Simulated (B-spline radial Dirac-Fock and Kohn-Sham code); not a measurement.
# Sg³⁴⁺: scattering cross sections and density moments

System: the Sg³⁴⁺ ion, configuration [Xe] 4f14 5d4 (predicted ground configuration).

The computed values come from a radial B-spline solver: Dirac-Fock densities.

| Property | Result |
| --- | --- |
| Sum of ⟨r⟩ | 17.76 bohr |
| Sum of ⟨r²⟩ | 7.018 bohr² |
| Sum of ⟨1/r⟩ | 996.91 per bohr |
| Langevin diamagnetic susceptibility | -5.56 × 10⁻⁶ cm³/mol |
| Lamb shielding (α²/3)Σ⟨1/r⟩ | 17700 ppm |

Coherent scattering is the Thomson cross section weighted by f₀², without anomalous dispersion; incoherent scattering is Klein-Nishina weighted by S. The Lamb formula is the non-relativistic shielding expression. Electron correlation is left out. A dash stands where the photon energy is too low for the impulse approximation behind that column.

```
hν (keV)  coherent (b)  incoherent (b)  incoherent per electron (b)
       1          3433               –                            –
       2          3385               –                            –
       5          3089               –                            –
  8.0478          2657           4.194                       0.0583
      10          2371           5.669                       0.0787
      20          1320           12.19                        0.169
     100         138.7           26.04                        0.362
     500         8.289           19.78                        0.275
```

Incoherent scattering overtakes coherent scattering between 100 and 500 keV.
